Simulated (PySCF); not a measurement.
C3H6O2Si.
Bonds: O1–C2 (double), C2–O3, O3–C4, C4–C5, C5–Si6, C2–Si6. Hydrogens: H7, H8 on C4; H9, H10 on C5; H11, H12 on Si6.

Computed by this run: PySCF 2.14.0, PBE0-D3(BJ)/def2-SVP geometry optimisation, gas phase; density fitting, grid level 1; the optimiser is geomeTRIC in internal coordinates, started from a GFN2-xTB structure with every atom displaced at random (about 0.01 Å).

Step 1: E = -15161.1367 eV
```
atom  x, y, z in Å  |  force x, y, z in eV/Å
O1      1.1073    2.5609   -0.1384    0.444   0.598   0.004
C2      0.6026    1.4903   -0.0404   -0.436  -0.530  -0.060
O3     -0.6331    1.3471    0.5068   -0.432  -0.104  -0.053
C4     -1.3053    0.1140    0.2165    0.414   0.203  -0.012
C5     -0.3241   -1.0558    0.2604    0.029  -0.254  -0.370
Si6     1.2429   -0.2837   -0.4590    0.262  -0.201   0.399
H7     -1.7630    0.1944   -0.7862   -0.045  -0.007   0.066
H8     -2.1065    0.0088    0.9520   -0.156   0.091   0.136
H9     -0.1043   -1.3628    1.2959   -0.057   0.053   0.000
H10    -0.7261   -1.9339   -0.2746    0.063   0.101   0.085
H11     2.4350   -0.5904    0.3821    0.057   0.036  -0.069
H12     1.5758   -0.5098   -1.8879   -0.143   0.013  -0.126
```

Step 2: E = -15161.1610 eV
```
atom  x, y, z in Å  |  force x, y, z in eV/Å
O1      1.1257    2.5594   -0.1286   -0.019   0.017   0.075
C2      0.5960    1.4922   -0.0393   -0.066  -0.154  -0.020
O3     -0.6505    1.3529    0.4921    0.000   0.048  -0.143
C4     -1.3032    0.1127    0.2149    0.069   0.107   0.034
C5     -0.3207   -1.0620    0.2534    0.013  -0.018  -0.094
Si6     1.2508   -0.2888   -0.4447    0.160  -0.035   0.181
H7     -1.7706    0.1864   -0.7824   -0.053  -0.027   0.009
H8     -2.1086    0.0221    0.9569    0.013  -0.012   0.004
H9     -0.1128   -1.3645    1.2918   -0.036   0.000   0.030
H10    -0.7190   -1.9376   -0.2802    0.011   0.027   0.010
H11     2.4585   -0.5819    0.3786    0.015   0.020  -0.053
H12     1.5555   -0.5119   -1.8853   -0.107   0.027  -0.033
```

Step 3: E = -15161.1717 eV
```
atom  x, y, z in Å  |  force x, y, z in eV/Å
O1      1.1282    2.5548   -0.0968    0.036  -0.207  -0.018
C2      0.5980    1.4826   -0.0348    0.028   0.333   0.101
O3     -0.6631    1.3633    0.4618    0.101  -0.160  -0.170
C4     -1.3009    0.1156    0.2073   -0.140   0.005   0.034
C5     -0.3158   -1.0616    0.2531    0.010   0.113   0.118
Si6     1.2642   -0.2961   -0.4312    0.002   0.042   0.011
H7     -1.7810    0.1685   -0.7853   -0.025  -0.013  -0.013
H8     -2.1048    0.0341    0.9551    0.069  -0.068  -0.032
H9     -0.1238   -1.3587    1.2968   -0.022  -0.023   0.014
H10    -0.7141   -1.9350   -0.2783   -0.005  -0.045  -0.038
H11     2.4911   -0.5783    0.3642   -0.004  -0.008  -0.026
H12     1.5228   -0.5101   -1.8846   -0.050   0.031   0.018
```

Step 4: E = -15161.1797 eV
```
atom  x, y, z in Å  |  force x, y, z in eV/Å
O1      1.1669    2.5426   -0.0648   -0.238  -0.191   0.056
C2      0.6055    1.4844   -0.0220    0.202   0.092   0.014
O3     -0.6754    1.3678    0.4192    0.135   0.147  -0.083
C4     -1.3031    0.1125    0.1941   -0.147  -0.085  -0.025
C5     -0.3123   -1.0589    0.2613    0.027   0.094   0.205
Si6     1.2693   -0.2936   -0.4158   -0.083   0.071  -0.107
H7     -1.7939    0.1362   -0.7951    0.021   0.024  -0.007
H8     -2.1026    0.0327    0.9467    0.069  -0.022  -0.011
H9     -0.1373   -1.3498    1.3108   -0.014  -0.016  -0.018
H10    -0.7051   -1.9343   -0.2693    0.008  -0.078  -0.048
H11     2.5170   -0.5720    0.3433    0.003  -0.046  -0.001
H12     1.4719   -0.4887   -1.8811    0.018   0.010   0.024
```

Task: Estimate the geometry and energy of step 5. (The exact step hangs on the optimiser's Hessian estimate; all steps are aligned on step 4, rigid shifts and turns removed.)

Result: E = -15161.1847 eV, largest force 0.110 eV/Å
```
atom  x, y, z in Å  |  force x, y, z in eV/Å
O1      1.1673    2.5427   -0.0437   -0.083  -0.066   0.026
C2      0.6101    1.4837   -0.0164    0.092   0.055   0.006
O3     -0.6780    1.3718    0.4002    0.039   0.060  -0.030
C4     -1.3042    0.1124    0.1877   -0.071  -0.080  -0.023
C5     -0.3102   -1.0560    0.2700    0.000   0.042   0.082
Si6     1.2683   -0.2924   -0.4174   -0.052   0.033  -0.042
H7     -1.7929    0.1265   -0.8027    0.015   0.013   0.000
H8     -2.1009    0.0348    0.9417    0.026   0.001   0.002
H9     -0.1385   -1.3429    1.3206   -0.002   0.004  -0.008
H10    -0.6972   -1.9372   -0.2591    0.015  -0.030  -0.013
H11     2.5196   -0.5841    0.3310    0.007  -0.033  -0.008
H12     1.4578   -0.4803   -1.8846    0.014   0.002   0.009
```

The energy changes by -0.0050 eV. The first-order estimate −F·Δx gives -0.0065 eV and the mean of the old and new forces, exact on a quadratic surface, -0.0048 eV. The step makes an angle of 76° with the force vector and moves no atom by more than 0.021 Å.

What follows is the cost of the whole optimisation. The run took 68 s of wall time on Arm Neoverse V1, one thread, no GPU, on a shared host, and the process peaked at 0.51 GiB of memory.
